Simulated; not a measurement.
Pu L, configuration [Kr] 4d8 6f1 (not the ground configuration).

Calculated with a radial shooting solver on a logarithmic mesh with Libxc functionals: Dirac Kohn-Sham, PBE, spin-unpolarised, spherical densities, finite nucleus; open shells fill j = l - 1/2 first; Fermi nuclear charge, rms radius 5.8948 fm.

Energy parts (eV):
part                       energy
total                  -761022.42
kinetic                 952068.34
electron-nucleus      -1864327.61
Hartree                 162031.55
exchange-correlation    -10794.70

Orbitals (lengths in bohr, moments of r in powers of bohr; r(90%) holds 90 % of the orbital's charge):
| orbital | occ. | eigenvalue (eV) | r(90%) | small-component weight |
|---|---|---|---|---|
| 1s1/2 | 2 | -124300.3 | 0.0246 | 1.34e-01 |
| 2s1/2 | 2 | -25378.28 | 0.0867 | 3.17e-02 |
| 2p1/2 | 2 | -24601.95 | 0.0749 | 3.19e-02 |
| 2p3/2 | 4 | -20340.48 | 0.0888 | 2.67e-02 |
| 3s1/2 | 2 | -8215.809 | 0.209 | 1.11e-02 |
| 3p1/2 | 2 | -7863.309 | 0.201 | 1.10e-02 |
| 3p3/2 | 4 | -6856.796 | 0.225 | 9.58e-03 |
| 3d3/2 | 4 | -6302.624 | 0.201 | 9.41e-03 |
| 3d5/2 | 6 | -6100.056 | 0.208 | 9.05e-03 |
| 4s1/2 | 2 | -3638.130 | 0.411 | 4.70e-03 |
| 4p1/2 | 2 | -3479.140 | 0.409 | 4.62e-03 |
| 4p3/2 | 4 | -3160.098 | 0.447 | 4.13e-03 |
| 4d3/2 | 4 | -2913.392 | 0.439 | 3.96e-03 |
| 4d5/2 | 4 | -2849.659 | 0.449 | 3.84e-03 |
| 6f5/2 | 1 | -1038.815 | 1.20 | 1.20e-03 |
| 6f7/2 | 0 | -1034.076 | 1.20 | 1.19e-03 |

The highest occupied level is 6f5/2 at -1038.8 eV. The density falls to 0.001 e/bohr^3 at r = 1.59 bohr. The electron density at the nucleus is 7.239e+06 e/bohr^3.

Time and hardware: the run behind this took 0.11 s of wall time on one thread (processor not recorded).
